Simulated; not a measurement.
All-electron atom: Te3+ in [Kr] 4d10 5s2 5p0.75 6p0.25 (fractional occupations, a model configuration). Method: Dirac Kohn-Sham, LDA (Slater exchange, Perdew-Wang correlation), spin-unpolarised, spherical densities, point nucleus; open shells fill j = l - 1/2 first; computed with a radial shooting solver on a logarithmic mesh with Libxc functionals.

Unscreened Slater integrals over Kohn-Sham orbitals (eV). Large and small components are both included. Empty in this configuration: 5p3/2.

F0(6p1/2,6p1/2): 5.2568
F0(6p1/2,5p1/2): 6.4867
G0(6p1/2,5p1/2): 0.42585
F0(6p1/2,5s1/2): 6.6105
G1(6p1/2,5s1/2): 0.70010
F0(6p1/2,4d5/2): 7.0626
G3(6p1/2,4d5/2): 0.28251
F0(6p1/2,5p3/2): 6.4526
G2(6p1/2,5p3/2): 0.59864
F0(5p1/2,5p1/2): 11.338
F0(5p1/2,5s1/2): 11.998
G1(5p1/2,5s1/2): 8.1670
F0(5p1/2,4d5/2): 14.013
G3(5p1/2,4d5/2): 1.3362
F0(5p1/2,5p3/2): 11.154
G2(5p1/2,5p3/2): 6.0486
F0(5s1/2,5s1/2): 12.831
F0(5s1/2,4d5/2): 15.560
G2(5s1/2,4d5/2): 2.0990
F0(5s1/2,5p3/2): 11.769
G1(5s1/2,5p3/2): 7.8041
F0(4d5/2,4d5/2): 25.341
F2(4d5/2,4d5/2): 12.784
F4(4d5/2,4d5/2): 8.4603
F0(4d5/2,5p3/2): 13.625
F2(4d5/2,5p3/2): 3.9599
G1(4d5/2,5p3/2): 1.2972
G3(4d5/2,5p3/2): 1.2043
F0(5p3/2,5p3/2): 10.982
F2(5p3/2,5p3/2): 5.9795

Cost: the calculation behind this took 0.16 s (wall time) on one thread (processor not recorded).
